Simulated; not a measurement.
A set of 12 reactions (ligand exchange), with CCSD(T)/CBS values in kJ/mol:

| reaction | ΔE |
| --- | --- |
| `ClB(Cl)B1CN1` + H–F → `FB(Cl)Cl` + `B1CN1` | -125.3 |
| `CC[O][SbH][CH3]` + H₂S → `[CH3][SbH][SH]` + `CCO` | -38.4 |
| `[CH3][Ge]([F])([F])[AlH2]` + NH₃ → `[CH3][Ge]([NH2])([F])[F]` + `[AlH3]` | -1.4 |
| `O[SiH](F)O[SiH2]F` + CH₃OH → `CO[SiH](F)O[SiH2]F` + H₂O | -3.7 |
| `OBBS` + CH₃OH → `COBO` + `BS` | -163.4 |
| `BO[SiH2]B` + `CC=N` → `BN=CC` + `BO[SiH3]` | -143.6 |
| `C=NB(N)O` + `NCF` → `NB(O)NCF` + `C=N` | -29.6 |
| `[SiH3][CH2][AlH][Cl]` + `B[SiH](O)[SiH3]` → `B[SiH]([SiH3])O[SiH3]` + `[CH3][AlH][Cl]` | -94.6 |
| `O=C=NB(F)F` + H–F → `FB(F)F` + `N=C=O` | -41.1 |
| `[SH][AlH][SH]` + `C=N` → `C=[N][AlH][SH]` + H₂S | 44.4 |
| `C#[C][Ti]([F])([F])[F]` + HCl → `C#[C][Ti]([F])([F])[Cl]` + H–F | 13.7 |
| `[OH][GeH2][O][SiH](O)O` + HBr → `[OH][GeH2][Br]` + `O[SiH](O)O` | -23.6 |

Isolated molecules relaxed with PBE0-D4/def2-TZVP; ΔE leaves out vibrations. CCSD(T)/CBS is the MP2 limit (def2-TZVPP, def2-QZVPP) plus CCSD(T) − MP2 in def2-TZVPP, frozen cores. This one scheme is used for every species. Functionals use def2-TZVPP. B3LYP here is the variant with VWN-RPA as its local correlation; programs differ in this. def2 core potentials past Kr. For Br, Ge, Sb, Ti outer-core shells are correlated without core-valence functions, which leaves a few kJ/mol of doubt a bond. Scalar relativity is left out up to krypton. Each species was taken in one conformer, which may not be the lowest.

(1) Give the mean, mean absolute and largest difference (level minus CCSD(T)/CBS, kJ/mol) for: PBE-D4, r2SCAN-D4, PBE0-D4, B3LYP-D4, ωB97M-V, B2PLYP, B3LYP, MP2/def2-TZVPP, SCS-MP2/def2-TZVPP, CCSD/def2-TZVPP, CCSD(T)/def2-TZVPP, HF/def2-QZVPP, SCS-MP2/def2-QZVPP, HF/CBS(def2). (An estimate is asked.)

The largest T1 diagnostic in the set is 0.023, for `C#[C][Ti]([F])([F])[Cl]` (customary mark 0.02).

CCSD(T)/CBS is a level of theory with its own doubt, and the functionals carry their triple-zeta basis error, so these figures describe this set and don't rank the functionals.

Answers

(1) The calculation gave: 
```tsv
level	mean	mean absolute	largest
PBE-D4	2.9	7.9	17.6
r2SCAN-D4	-1.6	5.4	-13.7
PBE0-D4	1.1	5.5	-10.7
B3LYP-D4	-1.8	5.1	-14.1
ωB97M-V	-1.6	4.6	-13.9
B2PLYP	-2.9	5.8	-11.9
B3LYP	-2.6	8.8	-14.8
MP2/def2-TZVPP	-2.5	3.2	-10.5
SCS-MP2/def2-TZVPP	-2.3	4.8	-11.2
CCSD/def2-TZVPP	-0.5	4.2	12.2
CCSD(T)/def2-TZVPP	-0.2	2.8	6.7
HF/def2-QZVPP	-6.8	13.0	-32.3
SCS-MP2/def2-QZVPP	-2.2	3.6	-8.3
HF/CBS(def2)	-6.8	13.0	-32.4
```

Wall times of runs on species here (2 to 14 atoms): PBE-D4/def2-TZVPP single point (43 runs), 0.2 to 7 s each on 2 to 4 threads, plus one NVIDIA H100 GPU for 3 of the runs; r2SCAN-D4/def2-TZVPP single point (43 runs), 0.45 to 11 s each on 2 to 4 threads, plus one NVIDIA H100 GPU for 3 of the runs; PBE0-D4/def2-TZVP relaxation (43 runs), 0.6 s to 1.9 min each on 2 to 4 threads, plus one NVIDIA H100 GPU for 3 of the runs; PBE0-D4/def2-TZVP vibrational analysis (39 runs), 0.8 s to 5.2 min each on 2 to 4 threads. They ran on various AMD EPYC, Arm Neoverse and Intel Xeon processors (where recorded). Some hosts and some GPUs were shared with other jobs. The program was a development build.
